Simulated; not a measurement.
Reaction (formal exchange of groups at a C–C bond): `C[CH2][AlH][CH2]C` + `Cl[SiH2]Br` → `C[SiH](Cl)Br` + `C[CH2][AlH][CH3]`

Gas-phase electronic energies from the program, PBE0-D4/def2-TZVP geometries. CBS: MP2 limit from def2 TZ/QZ plus the TZ coupled-cluster correction, frozen cores. DFT in def2-TZVPP. For Br outer-core shells are correlated without core-valence functions, which leaves a few kJ/mol of doubt a bond. Scalar relativity is left out up to krypton. One conformer a species, not always the lowest.

```json
{"level": "r2SCAN0-D4", "ΔE (kcal/mol)": "-19.2"}
{"level": "ωB97M-V", "ΔE (kcal/mol)": "-18.9"}
{"level": "revPBE", "ΔE (kcal/mol)": "-18.1"}
{"level": "r2SCAN", "ΔE (kcal/mol)": "-19.5"}
{"level": "r2SCANh", "ΔE (kcal/mol)": "-19.4"}
{"level": "r2SCAN0", "ΔE (kcal/mol)": "-19.3"}
{"level": "CAM-B3LYP", "ΔE (kcal/mol)": "-18.0"}
{"level": "SCS-MP2/def2-TZVPP", "ΔE (kcal/mol)": "-17.6"}
```

Q: What does CCSD(T)/CBS give? (Estimate.)

A: Computed: -18.3 kcal/mol. The listed levels differ from it by -0.9, -0.6, 0.2, -1.2, -1.1, -1.0, 0.3, 0.7 kcal/mol.

Largest T1 diagnostic among the species: 0.009.

In def2-TZVPP, CCSD(T) changes the Hartree–Fock value by −0.7 kcal/mol (the triples alone add −0.1 kcal/mol) and MP2 changes it by −1.7 kcal/mol. At CCSD(T), def2-SVP lies +3.7 kcal/mol from the extrapolated value and def2-TZVPP +0.4 kcal/mol. Leaving LDA and LC-ωPBE aside and taking each functional with its dispersion term where it has one, the values, not all of them listed here, spread over 1.8 kcal/mol, from B97M-V to revPBE-D4.

CCSD(T)/CBS has its own doubt, a few kJ/mol and more with outer-core shells, so smaller differences from it don't rank the levels.

Wall-clock times of runs on species here (5 to 16 atoms): revPBE-D4/def2-TZVPP single point (4 runs), 1.1 to 3 s each; CCSD(T)/def2-SVP single point (4 runs), 1.1 to 9.5 s each; wB97M-V/def2-TZVPP single point (4 runs), 7.5 to 17 s each; PBE0-D4/def2-TZVP vibrational analysis (4 runs), 38 s to 5 min each. They ran on 2 to 4 threads of various Arm Neoverse and Intel Xeon processors (where recorded). Some hosts were shared with other jobs. The program was a development build.
